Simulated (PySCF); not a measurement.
Harmonic spectrum computed at PBE0 in the def2-TZVP basis family (core potentials from Rb on, PySCF, no spin–orbit coupling):

```json
{"symmetry": "a1", "ω (cm⁻¹)": "411", "IR (km/mol, summed over degenerate members)": "141"}
{"symmetry": "e", "ω (cm⁻¹)": "710", "IR (km/mol, summed over degenerate members)": "77.4"}
{"symmetry": "e", "ω (cm⁻¹)": "1955", "IR (km/mol, summed over degenerate members)": "482"}
{"symmetry": "a1", "ω (cm⁻¹)": "1978", "IR (km/mol, summed over degenerate members)": "23.7"}
```

**Question.** Which molecule gave it? In each, all ligands are bound to the one heavy central atom.
A. MoH₃ (quartet)
B. WH₃ (quartet)
C. OsH₃ (doublet)
D. ThH₃ (doublet)
E. IrH₃ (singlet)

**Answer.** B. It has C3v symmetry with W–H 1.710 Å (×3).

Cost: 5 timed runs behind this (inputs of 4 atoms) took 12 to 33 s of wall time each (median 14 s), on 2 to 8 threads of Arm Neoverse N1 or Arm Neoverse V2 (where recorded). Some hosts were shared with other jobs.
